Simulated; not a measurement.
```xyz
12

C     1.437   -0.568    0.634
C     0.808    0.671    0.001
B    -0.643    0.488   -0.501
C    -1.919   -0.325   -0.346
Te   -2.071    1.335   -1.820
H     1.536   -1.376   -0.095
H     0.828   -0.945    1.458
H     2.434   -0.353    1.024
H     1.438    1.075   -0.797
H     0.750    1.483    0.743
H    -2.021   -1.303   -0.807
H    -2.577   -0.183    0.507
```

Total charge 0; spin multiplicity 1. Te takes the def2 core potential.

List the PBE0/def2-TZVPP orbital energies in eV (the Gaussian-basis code of the program). (An estimate is asked.)

The program gave: Occupied: -278.74, -278.10, -278.08, -185.39, -171.36, -120.35, -120.17, -120.11, -43.52, -43.48, -43.39, -43.24, -43.24, -21.58, -20.53, -17.68, -16.20, -13.08, -12.71, -12.15, -11.85, -10.95, -10.02, -9.78, -7.97, -7.10, -6.23. Lowest empty: -1.13, -0.86, 0.89, 1.09, 2.02, 2.19, 2.32, 3.06.
